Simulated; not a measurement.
All-electron atom: Pr4+ in [Xe] 4f1. Calculated with a radial shooting solver on a logarithmic mesh with Libxc functionals: scalar-relativistic Kohn-Sham, PBE, spin-polarised, spherical densities, point nucleus; open shells are filled with parallel spins first (spin-orbit coupling, left out, can overturn this in heavy ions).

Unscreened Slater integrals over Kohn-Sham orbitals (cm^-1). They are taken over the spin-up orbitals. Empty in this configuration: 5d.

\begin{tabular}{lr}
integral & value \\ \hline
F0(4f,4f) & 217320 \\
F2(4f,4f) & 104140 \\
F4(4f,4f) & 65492 \\
F6(4f,4f) & 47158 \\
F0(4f,5p) & 145430 \\
F2(4f,5p) & 53361 \\
G2(4f,5p) & 27803 \\
G4(4f,5p) & 21810 \\
F0(4f,5s) & 159350 \\
G3(4f,5s) & 31597 \\
F0(4f,4d) & 241860 \\
F2(4f,4d) & 116520 \\
F4(4f,4d) & 74494 \\
G1(4f,4d) & 137820 \\
G3(4f,4d) & 86443 \\
G5(4f,4d) & 61101 \\
F0(4f,5d) & 117870 \\
F2(4f,5d) & 34809 \\
F4(4f,5d) & 17956 \\
G1(4f,5d) & 16255 \\
G3(4f,5d) & 13824 \\
G5(4f,5d) & 10728 \\
F0(5p,5p) & 122790 \\
F2(5p,5p) & 66799 \\
F0(5p,5s) & 129660 \\
G1(5p,5s) & 87796 \\
F0(5p,4d) & 152120 \\
F2(5p,4d) & 45312 \\
G1(5p,4d) & 12966 \\
G3(5p,4d) & 12720 \\
F0(5p,5d) & 105670 \\
F2(5p,5d) & 53712 \\
G1(5p,5d) & 64057 \\
G3(5p,5d) & 40194 \\
F0(5s,5s) & 138280 \\
F0(5s,4d) & 168140 \\
G2(5s,4d) & 18815 \\
F0(5s,5d) & 109470 \\
G2(5s,5d) & 42781 \\
F0(4d,4d) & 275810 \\
F2(4d,4d) & 140630 \\
F4(4d,4d) & 94179 \\
F0(4d,5d) & 121600 \\
F2(4d,5d) & 27639 \\
F4(4d,5d) & 12214 \\
G0(4d,5d) & 6343.9 \\
G2(4d,5d) & 7697.9 \\
G4(4d,5d) & 6391.1 \\
F0(5d,5d) & 94921 \\
F2(5d,5d) & 50850 \\
F4(5d,5d) & 34328 \\
\end{tabular}

Derived for the open shells (J is the average intra-shell exchange parameter used in DFT+U). 4f: F4/F2 = 0.629, F6/F2 = 0.453, J = (286 F2 + 195 F4 + 250 F6)/6435 = 8445 cm^-1.

Time and hardware: the run behind this took 0.26 s (wall time) on one thread (processor not recorded).
